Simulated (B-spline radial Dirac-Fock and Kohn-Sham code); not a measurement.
Elastic scattering of 550 eV electrons by the Pu atom

Calculated with an atomic code on a B-spline grid, using relativistic (Dirac) partial waves in the static field of the Dirac-Fock atom with Furness-McCarthy exchange, without polarisation or absorption potentials.

Input of the calculation (task.json; shells as n, l, electrons):

```json
{"items": [{
  "Z": 94,
  "q": 0,
  "cfg": [[1, 0, 2], [2, 0, 2], [2, 1, 6], [3, 0, 2], [3, 1, 6], [3, 2, 10], [4, 0, 2], [4, 1, 6], [4, 2, 10], [4, 3, 14], [5, 0, 2], [5, 1, 6], [5, 2, 10], [5, 3, 6], [6, 0, 2], [6, 1, 6], [7, 0, 2]],
  "A": 244,
  "rrms": 5.8948,
  "do": "elastic",
  "energies": [[550.0, 0]],
  "theta": [0, 10, 20, 30, 40, 50, 60, 70, 80, 90, 100, 110, 120, 130, 140, 150, 160, 170, 180]
}]}
```

Launch: `python xray2_run.py task.json out`

```tsv
θ (°)	dσ/dΩ (Å²/sr)	Sherman function
0	80.5	0.000
10	8.53	0.004
20	1.56	0.017
30	0.438	-0.027
40	0.121	-0.122
50	0.246	0.061
60	0.218	0.145
70	0.0394	0.394
80	0.0239	-0.459
90	0.145	-0.150
100	0.154	-0.096
110	0.0433	-0.125
120	0.00801	-0.372
130	0.0726	-0.064
140	0.0789	-0.058
150	0.0120	-0.184
160	0.0476	-0.002
170	0.227	0.002
180	0.337	0.000
```

Question: What integrated cross sections go with this distribution?

Answer: The total elastic cross section is 5.07 Å², the first transport cross section 1.11 Å² and the second, weighted with (3/2) sin²θ, 1.47 Å². The mean deflection is ⟨1 − cos θ⟩ = 0.218, and 9.8 % of the collisions scatter beyond 90°.

On this grid of angles the cross section has minima near 40°, 80°, 120°, 150°, from interference among the few low partial waves with large phase shifts.

Phase shifts modulo π (rad) for κ = −1 to −5: 0.386, 1.160, -1.172, -0.552, 0.109.
